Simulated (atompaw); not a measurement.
**Building the PAW (atompaw) potential for Be (PBEsol, scalar-relativistic).**

atompaw 4.2.0.5 was run on this input:

```
Be 4
GGA-PBESOL scalarrelativistic loggrid 1500 logderivrange -2 5 176
2 2 0 0 0 0
2 1 0
0 0 0
c
v
v
2
3.00 2.30 2.60 2.00
y
3.45
n
y
2.85
n
y
0.05
y
1.3
n
custom polynom gramschmidtortho besselshape
bessel
1.80
3.00
3.00
3.00
3.00
3.00
PWSCFOUT
UPFDX 0.0125d0 UPFXMIN -7.d0 UPFZMESH 4.d0
END
```

Command:

```bash
atompaw < Be.input > Be.log
```

Output (summary file):

```
Completed calculations for Be (AE)

 Exchange-correlation type: GGA, Perdew-Burke-Ernzerhof modified (PBEsol)

 Radial integration grid is logarithmic
 r0 =   1.7861479E-03 h =   7.1445917E-03   n =      1500 rmax =   8.0000000E+01

 Scalar relativistic calculation

 AEatom converged in  21 iterations
   nz     =   4.00
   delta  =       1.227447223143E-17

 All Electron Orbital energies:
  n  l      occupancy      energy
  1  0      2.0000000E+00 -7.7507503E+00
  2  0      2.0000000E+00 -4.0742303E-01
  2  1      0.0000000E+00 -1.4466569E-01

 Total energy
   Total                    :      -29.07035780733996

 ---
 Completed calculations for Be (SC)

 Exchange-correlation type: GGA, Perdew-Burke-Ernzerhof modified (PBEsol)

 Radial integration grid is logarithmic
 r0 =   1.7861479E-03 h =   7.1445917E-03   n =      1500 rmax =   8.0000000E+01

 Scalar relativistic calculation

 SCatom converged in   1 iterations
   nz     =   4.00
   delta  =       4.711998192462E-20

 Valence Electron Orbital energies:
  n  l      occupancy      energy
   2  0      2.0000000E+00 -4.0742303E-01
   2  1      0.0000000E+00 -1.4466569E-01

 Total energy
   Total                    :      -29.07035780733586
   Valence                  :       -6.33519415335894

 PAW parameters:
       lmax =            2
         rc =    3.0104459872666647
        irc =         1041
   rc_shape =    2.3107191575875432
    rc_vloc =    2.6093607344448166
    rc_core =    2.0028040522817441
   Vloc: truncated form - Vps(r)=A.sin(qr)/r for r<rc
   Projector type: polynomial pseudization + Gram-Schmidt ortho.
   Bessel compensation charge shape zeroed at   2.3107E+00

 Number of basis functions     6
 No.   n  nodes  l      Energy         Cp coeff         Occ
  1    2    1    0   -0.4074230E+00  0.1000000E+01  0.2000000E+01
  2  999    2    0    0.3450000E+01 -0.1513550E+02  0.0000000E+00
  3    2    0    1   -0.1446657E+00  0.1000000E+01  0.0000000E+00
  4  999    1    1    0.2850000E+01  0.1682522E+00  0.0000000E+00
  5  999    0    2    0.5000000E-01  0.1000000E+01  0.0000000E+00
  6  999    1    2    0.1300000E+01 -0.3377786E-01  0.0000000E+00

 Eigenvalues of overlap operator (in the basis of projectors):
    1        8.87984292E-03
    2        5.37882318E-01
    3        6.50035510E-01
    4        7.67476086E+00
    5        1.69089505E+01
    6        1.94831153E+03

 Orbital leakage outside PAW augmentation regions
   orb  is_core?  %out_of_sphere
   1 0    T           0.00
   2 0    F          30.93
   2 1    F          47.35

 Summary of PAW energies
   Total valence energy     :     -6.33519504608418
   Smooth energy            :      1.39459485496901
   One center               :     -7.72978990105319
   Smooth kinetic           :      0.61978187227595
   Vloc energy              :      0.37415659412248
   Smooth exch-corr         :     -0.76166494201638
   One-center xc            :     -4.46301480953225
```

The run took about 0.69 s on one core of a shared server CPU.
